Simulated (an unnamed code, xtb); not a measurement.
## Two structures of CH5AgGeO

Structure I: a singlet given by its coordinates. Structure II: `[CH3][Ge@H]([OH])[Ag]`, a singlet. Both are isolated molecules in the gas phase, relaxed with B3LYP-D3(BJ)/def2-SVP; the shapes shown needn't be the lowest conformers.

I (Å):

```xyz
9

C    -0.8191    0.6830    1.3102
Ag    2.9535    2.1270    0.2158
Ge    0.7876    0.8529    0.1587
O     0.3728   -0.1961   -1.2160
H    -0.6813    1.2062    2.2678
H    -1.6887    1.1219    0.7903
H    -1.0405   -0.3796    1.5078
H    -0.4879   -0.6389   -1.1705
H     4.3498    3.0171    0.3034
```

Close contacts (Å): C1–Ge3 1.98, Ag2–Ge3 2.51, Ge3–O4 1.78, C1–H5 1.10, C1–H6 1.10, C1–H7 1.10, Ag2–H9 1.66, O4–H8 0.97.

II (Å):

```xyz
9

C     0.3508    1.0949   -1.3990
Ag   -1.5005   -1.9221   -2.5464
Ge   -1.4662    0.3266   -1.4910
O    -2.1684    0.2844    0.1737
H     1.0286    0.4306   -0.8432
H     0.7472    1.2286   -2.4175
H     0.3098    2.0727   -0.8939
H    -2.4082    1.3265   -2.2058
H    -1.7555   -0.3934    0.7238
```

Runs give these differences E(II) − E(I): GFN2-xTB +29.0 kcal/mol; HF/STO-3G −19.6 kcal/mol (at GFN2-xTB geometries); r2SCAN-D4/def2-SVP −20.7 kcal/mol (at GFN2-xTB geometries).

Problem. Estimate E(II) − E(I) at the level CCSD(T)/def2-SVP + ΔMP2/def2-TZVPP.

Solution. Calculated at CCSD(T)/def2-SVP + ΔMP2/def2-TZVPP: E(II) − E(I) = −19.7 kcal/mol, so structure II lies lower.

Level by level:

| level | geometry | E(II) − E(I) (kcal/mol) | departure from the last row (kcal/mol) | job, with rough time for the two |
| --- | --- | --- | --- | --- |
| GFN2-xTB | GFN2-xTB | +29.0 | +48.7 | optimisation |
| HF/STO-3G | GFN2-xTB | −19.6 | +0.1 | single point, 4 s |
| r2SCAN-D4/def2-SVP | GFN2-xTB | −20.7 | −1.1 | single point, 5.2 s |
| B3LYP-D3(BJ)/def2-SVP | B3LYP-D3(BJ)/def2-SVP | −17.7 | +2.0 | optimisation, 78 s |
| HF/def2-SVP | B3LYP-D3(BJ)/def2-SVP | −25.8 | −6.1 | part of the CCSD(T) run |
| MP2/def2-SVP | B3LYP-D3(BJ)/def2-SVP | −19.0 | +0.7 | part of the CCSD(T) run |
| CCSD(T)/def2-SVP | B3LYP-D3(BJ)/def2-SVP | −18.9 | +0.8 | single point |
| CCSD(T)/def2-SVP + ΔMP2/def2-TZVPP | B3LYP-D3(BJ)/def2-SVP | −19.7 |  | single point, 82 s |

GFN2-xTB puts the two in the other order. The largest departure from CCSD(T)/def2-SVP + ΔMP2/def2-TZVPP is that of GFN2-xTB, 48.7 kcal/mol. The last row adds to CCSD(T) the change of the MP2 difference between the two basis sets, here −0.8 kcal/mol.

With harmonic frequencies from B3LYP-D3(BJ)/def2-SVP (ideal gas, rigid rotor, one conformer each, 400 K, 1 atm): on the last row, ΔE + ΔZPE = −17.7 kcal/mol. A mode under 50 cm⁻¹ makes harmonic enthalpies and free energies unreliable, so none is given.

The correlated steps freeze 11 core orbitals; the filled d shell of Ge is correlated; the last core shell of Ag is correlated, in a basis made for valence electrons. Atoms past krypton carry core potentials in the def2 sets, other sets are all-electron and non-relativistic, and no spin–orbit term is included. Run with the unnamed code, xtb 6.7.1; the last row on 2 threads of Intel(R) Xeon(R) Processor @ 2.70GHz on a shared host.
